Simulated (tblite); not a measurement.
Species: C₆H₈FOSi (doublet state).
SMILES with atom numbers: `[CH:1]#[C:2][C@@H:3]1[CH2:4][O:5][CH2:6][C@H:7]([F:8])[SiH:9]1` (hydrogens: H10 on C1; H11 on C3; H12, H13 on C4; H14, H15 on C6; H16 on C7; H17 on Si9)

A start from a force field or distance geometry was refined with GFN2-xTB geometry optimisation, gas phase (tblite 0.8.0). Values at the start:

| coordinate | start |
| --- | --- |
| C1≡C2 | 1.213 Å |
| C1–H10 | 1.053 Å |
| C2–C3 | 1.465 Å |
| C3–C4 | 1.529 Å |
| C3–Si9 | 1.916 Å |
| C4–O5 | 1.439 Å |
| C4–H12 | 1.096 Å |
| C4–H13 | 1.107 Å |
| O5–C6 | 1.440 Å |
| C6–C7 | 1.530 Å |
| C6–H14 | 1.099 Å |
| C6–H15 | 1.100 Å |
| C7–F8 | 1.355 Å |
| C7–Si9 | 1.873 Å |
| C7–H16 | 1.093 Å |
| Si9–H17 | 1.493 Å |
| C1–C2–C3 | 178.2° |
| C2–C3–C4 | 112.0° |
| C2–C3–Si9 | 111.5° |
| C4–C3–Si9 | 110.3° |
| C4–O5–C6 | 112.9° |
| C6–C7–F8 | 108.3° |
| C6–C7–Si9 | 112.3° |
| F8–C7–Si9 | 108.6° |
| C2–C3–Si9–C7 | 163° |
| C3–C4–O5–C6 | 74° |
| C4–O5–C6–C7 | -73° |
| O5–C6–C7–F8 | 176° |

**Question.** How do these coordinates change at the GFN2-xTB level?

**Answer.** 
```tsv
coordinate	GFN2-xTB (Å or °)	change
C7–Si9	1.927	+0.054
O5–C6	1.404	-0.036
C7–F8	1.388	+0.033
C4–O5	1.409	-0.030
Si9–H17	1.464	-0.029
C2–C3	1.442	-0.023
C1≡C2	1.197	-0.016
C3–C4	1.540	+0.011
C3–Si9	1.924	+0.008
C4–H13	1.100	-0.007
C6–H15	1.094	-0.006
C7–H16	1.098	+0.005
C1–H10	1.048	-0.005
C4–H12	1.094	-0.002
C6–C7	1.532	+0.002
C6–H14	1.100	+0.001
F8–C7–Si9	111.5	+2.9
C4–O5–C6	114.9	+2.0
C6–C7–Si9	110.7	-1.6
C2–C3–Si9	113.0	+1.5
C2–C3–C4	110.7	-1.3
C4–C3–Si9	109.2	-1.1
C1–C2–C3	178.9	+0.7
C6–C7–F8	108.5	+0.2
C3–C4–O5–C6	76	+2
C4–O5–C6–C7	-75	-2
O5–C6–C7–F8	177	+1
C2–C3–Si9–C7	162	-1
```

The energy falls by 0.174 eV over 42 L-BFGS steps, the largest force on an atom goes from 1.58 to 0.010 eV/Å, and the atoms move by 0.061 Å rms after alignment. The bond that changes most is C7–Si9 (ends: carbon bonded to C, F, Si and H; silicon bonded to 2 C and H), which lengthens by 0.054 Å. Bonds longer at the end by more than 0.005 Å: 5 of 17; shorter: 7. Rotational constants go from 2504, 959.0, 735.0 to 2556, 941.6, 728.9 MHz.

Hardware: an Arm Neoverse V1 with one thread, shared host with 32 logical CPUs at a one-minute load of 16. Cost: 0.34 s wall.

Its GFN2-xTB frequencies are all real (lowest 51 cm⁻¹).

One conformer stands for the species.

The numbers are calculated, not measured.
